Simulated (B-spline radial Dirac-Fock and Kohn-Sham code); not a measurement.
## Form factor and incoherent scattering function of Hs⁹⁰⁺

System: the Hs⁹⁰⁺ ion, configuration [Ne] 3s2 3p6 (predicted ground configuration).

The computed values come from a radial atomic solver: Dirac-Fock densities. f₀ is the Fourier transform of the spherical electron density, S the Waller-Hartree incoherent function, and s = sin θ/λ.

```
s (Å⁻¹)      f₀       S
      0  18.000   0.000
   0.05  17.998   0.003
    0.1  17.990   0.012
   0.15  17.978   0.026
    0.2  17.960   0.046
   0.25  17.938   0.072
    0.3  17.911   0.103
   0.35  17.878   0.140
    0.4  17.842   0.183
   0.45  17.800   0.231
    0.5  17.753   0.284
    0.6  17.647   0.405
    0.7  17.522   0.545
    0.8  17.380   0.704
    0.9  17.221   0.879
      1  17.046   1.070
    1.1  16.856   1.274
    1.2  16.653   1.490
    1.4  16.207   1.953
    1.6  15.719   2.445
    1.8  15.195   2.956
      2  14.646   3.474
    2.5  13.218   4.755
      3  11.809   5.953
    3.5  10.512   7.037
      4   9.382   8.001
      5   7.680   9.592
      6   6.591  10.793
```

f₀ starts at the number of electrons, 18, and has fallen to half at s ≈ 4.22 Å⁻¹. The sum of ⟨r²⟩ over the electrons is 0.1354 bohr².
